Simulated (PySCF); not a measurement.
## Löwdin shares of the frontier orbitals

Compound: Ga(SeMe2)F3, C2H6F3GaSe.
Cartesian coordinates in Å at the PBE0-D3(BJ)/def2-SVP level; atoms count from 1:
```
atom  x, y, z in Å
Ga1    0.6310    0.8797   -1.5942
Se2    0.4522    0.6546    0.9065
C3     0.9400   -1.2267    0.8987
C4    -1.4759    0.4465    0.7682
H5     0.4969   -1.6852    0.0053
H6     0.5889   -1.6934    1.8273
H7     2.0357   -1.2699    0.8444
H8    -1.6831   -0.2390   -0.0636
H9    -1.8711    0.0728    1.7207
H10   -1.8809    1.4416    0.5432
F11    2.3376    0.9263   -1.9842
F12   -0.3595    2.2974   -1.8968
F13   -0.1812   -0.6568   -1.9534
```

Method used: PySCF 2.14.0, density-fitted response routines, TDDFT PBE0/def2-SVPD, vertical, gas phase, core orbitals frozen in the response. The PBE0/def2-SVPD calculation is non-relativistic and has no spin–orbit coupling, an omission that weighs most on gallium and selenium.

Frontier orbitals with the atoms that hold most of them (Löwdin shares over 4%, at most four atoms; ? is withheld):

```json
{"orbital": "HOMO-3", "ε (eV)": "-10.63", "atoms": "F11 34%, F12 30%, F13 29%, Ga1 5%"}
{"orbital": "HOMO-2", "ε (eV)": "-10.53", "atoms": "F12 36%, F11 35%, F13 27%"}
{"orbital": "HOMO-1", "ε (eV)": "-10.23", "atoms": "?"}
{"orbital": "HOMO", "ε (eV)": "?", "atoms": "Se2 54%, Ga1 9%, C3 7%, C4 7%"}
{"orbital": "LUMO", "ε (eV)": "-0.98", "atoms": "?"}
{"orbital": "LUMO+1", "ε (eV)": "-0.88", "atoms": "Ga1 31%, Se2 28%, F13 8%, F11 7%"}
{"orbital": "LUMO+2", "ε (eV)": "-0.30", "atoms": "Se2 45%, C4 12%, C3 12%, Ga1 12%"}
```

Q: Which atoms hold the LUMO, and with what shares?

A: Se2 (bonded to 2 C and Ga) 55%; C3 (bonded to Se and 3 H) 13%; C4 (bonded to Se and 3 H) 13%. By element: selenium 55%, carbon 27%.

Q: Which atoms hold the HOMO-1, and with what shares?

A: Se2 (bonded to 2 C and Ga) 46%; C3 (bonded to Se and 3 H) 14%; C4 (bonded to Se and 3 H) 14%; F11 (bonded to Ga) 6%. By element: selenium 46%, carbon 28%, fluorine 6% or more.

Q: What is the HOMO energy, and the HOMO–LUMO gap?

A: ε(HOMO) = -8.68 eV; the gap is 7.70 eV (0.2830 hartree).

Q: How does S1 compare with the orbital gap of 7.70 eV?

A: S1 is at 6.18 eV (f = 0.0013), 1.52 eV below the gap, made of HOMO→LUMO (98%). 

Q: Give energy, strength and leading configuration of S1, S2, S5, S6 and S7, and follow the Löwdin shares of the leading atoms from the occupied to the empty orbital.

A: 
- S1 (6.18 eV, f 0.0013), HOMO→LUMO (98%): Se2 54% → 55%, Ga1 9% → at most 4%, C3 7% → 13%
- S2 (6.82 eV, f 0.191), HOMO→LUMO+1 (96%): Se2 54% → 28%, Ga1 9% → 31%
- S5 (8.09 eV, f 0.060), HOMO-1→LUMO (81%): Se2 46% → 55%, C3 14% → 13%
- S6 (8.14 eV, f 0.0029), HOMO-2→LUMO+1 (76%): F12 36% → at most 8%, F11 35% → 7%, Ga1 at most 2% → 31%, Se2 at most 2% → 28%
- S7 (8.16 eV, f 0.012), HOMO-1→LUMO+1 (81%): Se2 46% → 28%, C3 14% → at most 8%, Ga1 at most 7% → 31%

The TDDFT PBE0/def2-SVPD run behind this (13 atoms in its input) took 70 s of wall time on one thread of Arm Neoverse V2, with a peak memory of 1 GiB. The host was shared with other jobs.
